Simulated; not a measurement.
The same atomization along the group F, Cl, Br.

Program: an electronic-structure code. Geometries: PBE0-D4/def2-TZVP. ΔE: electronic, gas phase. CCSD(T)/CBS is the MP2 limit (def2-TZVPP, def2-QZVPP) plus CCSD(T) − MP2 in def2-TZVPP, frozen cores. This one scheme is used for every species, atoms too. Functionals use def2-TZVPP. No spin–orbit coupling; open shells (•) take unrestricted orbitals. Spin–orbit coupling would lower the free atoms: a little for C, Cl, F, Si; clearly for Br. Bonds to Br are less sure, by a few kJ/mol each and by 10 to 20 or more in all where they break to atoms, as the def2 sets lack core-valence functions. Scalar relativity is left out up to krypton. Each species was taken in one conformer, which may not be the lowest.

| reaction | r2SCAN-D4 (eV) |
| --- | --- |
| `C=N[SiH2]F` → C• + F• + 4 H• + N• + Si• | 31.08 |
| `C=N[SiH2]Cl` → C• + Cl• + 4 H• + N• + Si• | 29.33 |
| `C=N[SiH2]Br` → C• + Br• + 4 H• + N• + Si• | 28.61 |

Q: Give the CCSD(T)/CBS values in the same order. (Best estimate.)

A: the program gave: 31.22, 29.36, 28.71 eV.

Largest T1 diagnostic: 0.013, for `C=N[SiH2]F`.

For atomizations the MP2-based limit and the directly extrapolated one differ by several kJ/mol either way, and by 10 to 25 for some Ge, Se and Sn compounds, so smaller differences from it don't rank the levels.

Wall times of runs on species here (8 atoms): PBE0-D4/def2-TZVPP single point (3 runs), 1.9 to 3.5 s each; MP2/def2-QZVPP single point (3 runs), 11 to 20 s each; PBE0-D4/def2-TZVP relaxation (3 runs), 18 to 37 s each; PBE0-D4/def2-TZVP vibrational analysis (3 runs), 72 s to 2 min each. They ran on 2 to 4 threads of Arm Neoverse V1 or Arm Neoverse V2. The hosts were shared, and the program was a development build.
